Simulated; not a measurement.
Consider the β-hydride elimination: `CN(C)[Si]N` → `N[SiH]` + `C=NC`.

Gas-phase electronic energies from the program, PBE0-D4/def2-TZVP geometries. CCSD(T)/CBS is the MP2 limit (def2-TZVPP, def2-QZVPP) plus CCSD(T) − MP2 in def2-TZVPP, frozen cores. This one scheme is used for every species. DFT in def2-TZVPP. One conformer a species, not always the lowest.

`CN(C)[Si]N`:

Cartesian coordinates in Å:
```
C 0.216 -1.153 -0.278
N -0.380 0.100 0.106
C -1.817 0.011 0.230
Si 0.351 1.635 0.400
N 2.006 1.342 0.040
H -0.069 -1.444 -1.298
H 1.305 -1.111 -0.230
H -0.107 -1.958 0.395
H -2.226 0.980 0.529
H -2.286 -0.276 -0.720
H -2.108 -0.732 0.984
H 2.450 0.514 -0.325
H 2.664 2.093 0.165
```

`N[SiH]`:

```xyz
5

N     0.480   -0.287   -0.068
Si   -1.138   -0.030   -0.547
H     0.975    0.213    0.654
H     1.057   -0.989   -0.506
H    -1.374    1.094    0.466
```

`C=NC`:

Cartesian coordinates in Å:
```
C -0.196 1.031 -0.766
N -0.096 0.646 0.427
C 0.146 -0.752 0.666
H -0.108 0.353 -1.628
H -0.378 2.085 -0.975
H 0.213 -1.353 -0.253
H 1.075 -0.860 1.232
H -0.654 -1.150 1.296
```

| level | ΔE (kJ/mol) |
| --- | --- |
| B97M-V | 206.8 |
| PBE0-D4 | 225.1 |
| r2SCAN0-D4 | 229.3 |
| B2PLYP | 199.7 |
| r2SCAN | 216.7 |
| r2SCANh | 220.1 |
| CCSD/def2-SVP | 191.9 |
| CCSD(T)/def2-TZVPP | 205.7 |

**Question.** What does CCSD(T)/CBS give? (Best estimate.)

**Answer.** Computed: +212.4 kJ/mol. The listed levels differ from it by -5.6, 12.7, 16.9, -12.7, 4.3, 7.7, -20.5, -6.7 kJ/mol.

Largest T1 diagnostic among the species: 0.015.

From PBE to PBE0 (25 % exact exchange), in def2-TZVPP and without D4, ΔE moves by +14.0 kJ/mol. In def2-TZVPP, CCSD(T) changes the Hartree–Fock value by +29.8 kJ/mol (the triples alone add +2.2 kJ/mol) and MP2 changes it by +48.5 kJ/mol.

CCSD(T)/CBS has its own doubt, a few kJ/mol and more with outer-core shells, so smaller differences from it don't rank the levels.

Wall-clock times of runs on species here (5 to 13 atoms): CCSD(T)/def2-SVP single point (3 runs), 0.61 to 9 s each; r2SCAN0-D4/def2-TZVPP single point (3 runs), 1.4 to 6.5 s each; B97M-V/def2-TZVPP single point (3 runs), 2.2 to 13 s each; PBE0-D4/def2-TZVP relaxation (3 runs), 7 to 41 s each; MP2/def2-QZVPP single point (2 runs), 12 to 35 s each; PBE0-D4/def2-TZVP vibrational analysis (3 runs), 22 s to 3.4 min each. They ran on 2 to 4 threads of AMD EPYC 7R13 or Arm Neoverse V1 (where recorded). Some hosts were shared, so the times are rough. The program was a development build.
